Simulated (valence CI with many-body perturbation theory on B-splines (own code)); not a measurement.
## Forbidden lines of Sg67+

Calculated by configuration interaction combined with many-body perturbation theory (CI+MBPT): three valence electrons over a frozen Dirac-Fock core [Kr], a basis of 9 s, 9 p, 10 d, 8 f, 5 g, 3 h, 1 i functions for each j, with the one-electron correlation potential Σ1 (screened to all orders), the two-electron term Σ2, the three-electron term Σ3, Breit, model QED; selected single and double excitations, second order for the rest (own B-spline code, finite nucleus).

No measured spectrum was set against this ion. As an estimate, large intervals hold to a few tenths of a per cent, small ones and those within an open d or f shell to about a per cent. The list stops below the first excitations out of the core. Only levels of the ground parity were solved; by the run's estimate the other parity begins above the list, which can be wrong where configurations are misplaced.

Lines 1 to 9 of 9 in falling wavelength, among levels below 1853600 cm⁻¹, chosen from the decays that carry over 1 % of a level's rate. Wavelengths and rates use the calculated energies. Electric multipoles are in the length gauge, E1 and E2 with the static RPA response of the core. S is in atomic units (e²a₀⁴ for E2 and M2, e²a₀⁶ for E3), for M1 in squared Bohr magnetons. Weak lines are less certain than strong ones. Lines between different terms over intervals too small for the method are left out, as are lines whose strength nearly cancels. The highest levels of a list are the least certain.

Levels are named by their leading jj configuration (3d3/2^4 stands for four electrons in 3d with j = 3/2), which in mixed levels can hold well under half, so a name can repeat and another be missing. Letters in brackets count levels of one name in rising energy.

```json
{"λ vac (Å)": "1874", "Upper": "(4d3/2^2 4d5/2) J=9/2", "Lower": "(4d3/2^2 4d5/2) J=5/2 [a]", "Type": "E2", "A (s⁻¹)": "1.89e-04", "S (a.u.)": "3.89e-05"}
{"λ vac (Å)": "1745", "Upper": "(4d3/2^2 4d5/2) J=7/2", "Lower": "(4d3/2^2 4d5/2) J=5/2 [a]", "Type": "M1", "A (s⁻¹)": "1.70e+03", "S (a.u.)": "2.69e+00"}
{"λ vac (Å)": "107.1", "Upper": "(4d3/2^2 4d5/2) J=5/2 [a]", "Lower": "(4d3/2^3) J=3/2", "Type": "M1", "A (s⁻¹)": "1.70e+07", "S (a.u.)": "4.65e+00"}
{"λ vac (Å)": "104.0", "Upper": "(4d3/2^2 4d5/2) J=3/2", "Lower": "(4d3/2^3) J=3/2", "Type": "M1", "A (s⁻¹)": "1.32e+07", "S (a.u.)": "2.20e+00"}
{"λ vac (Å)": "100.9", "Upper": "(4d3/2^2 4d5/2) J=7/2", "Lower": "(4d3/2^3) J=3/2", "Type": "E2", "A (s⁻¹)": "2.71e+04", "S (a.u.)": "2.03e-03"}
{"λ vac (Å)": "100.9", "Upper": "(4d3/2^2 4d5/2) J=1/2", "Lower": "(4d3/2^3) J=3/2", "Type": "M1", "A (s⁻¹)": "4.82e+06", "S (a.u.)": "3.67e-01"}
{"λ vac (Å)": "100.9", "Upper": "(4d3/2^2 4d5/2) J=1/2", "Lower": "(4d3/2^3) J=3/2", "Type": "E2", "A (s⁻¹)": "6.39e+04", "S (a.u.)": "1.19e-03"}
{"λ vac (Å)": "89.30", "Upper": "(4d3/2^2 4d5/2) J=5/2 [b]", "Lower": "(4d3/2^3) J=3/2", "Type": "M1", "A (s⁻¹)": "9.71e+05", "S (a.u.)": "1.54e-01"}
{"λ vac (Å)": "89.30", "Upper": "(4d3/2^2 4d5/2) J=5/2 [b]", "Lower": "(4d3/2^3) J=3/2", "Type": "E2", "A (s⁻¹)": "2.58e+04", "S (a.u.)": "7.87e-04"}
```

Timing: the calculation behind this needed 52 s on one thread of Arm Neoverse V1. The host was shared with other jobs, which can slow a run.
